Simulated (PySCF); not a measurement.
Compounds:

A. `CC(C)C=O`
B. `COc1cnn(C2CC2)n1`
C. `C=C[Si@H](P)C1CC1`
D. `O1CCP(COC)CC1`

Spectrum 1. 13C{1H} NMR (computed): δ 209.8 (CH), 44.9 (CH), 18.1 (CH3).

Spectrum 2. 13C{1H} NMR (computed): δ 145.0 (CH), 142.7 (CH2), 6.9 (CH2), 6.2 (CH2), -2.9 (CH).

Spectrum 3. 13C{1H} NMR (computed): δ 84.1 (CH2), 70.1 (CH2), 60.2 (CH3), 28.9 (CH2).

Spectrum 4. 13C{1H} NMR (computed): δ 168.0 (C), 123.0 (CH), 57.8 (CH3), 35.6 (CH), 9.8 (CH2).

Level of theory: J couplings at B3LYP/pcJ-1 (spin–dipole term left out of most H,H and C,H couplings), σ from GIAO-PBE0/pcSseg-1, geometry from GFN2-xTB, in PySCF 2.14 (no solvent model, one computed conformer, one averaged value for each set of equivalent atoms, non-relativistic).

Scale: 13C (σ = 186.93 ppm) vs TMS (reference shieldings calculated alike). Splittings of carbon signals by F and P are missing where no couplings were computed. Shifts are as computed. Against solution values, carbons near 30 ppm lie about +3 ppm off and those near 130 ppm about +5 ppm. Of 1211 compounds with measured shifts, 218 miss one by over three times the rms of a fit or turn the order of signals round; such compounds aren't used in these exercises.

Which spectrum belongs to which compound?

## Answers

1–A, 2–C, 3–D, 4–B.

- Spectrum 1 (A): 3 13C signals; δC 209.8 is an aldehyde carbonyl carbon; δC 44.9 is an sp3 CH α to a carbonyl.
- Spectrum 2 (C): 5 13C signals; δC 145.0 is an alkene CH; δC 142.7 is a terminal =CH2 carbon.
- Spectrum 3 (D): 4 13C signals; δC 84.1 is an sp3 CH2 bonded to O and P; δC 70.1 is an sp3 CH2 bonded to O.
- Spectrum 4 (B): 5 13C signals; δC 168.0 is an aromatic carbon bearing oxygen; δC 57.8 is a methyl carbon bonded to O.

Wall times: B3LYP/pcJ-1 indirect spin-spin coupling (13 atoms), 18 s; PBE0/pcSseg-1 NMR shielding (4 runs, 13 to 22 atoms), 8.6 s to 2.2 min each. They ran on one thread of Arm Neoverse V1 (where recorded). Each time covers all that its run computed. Some hosts were shared with other jobs.
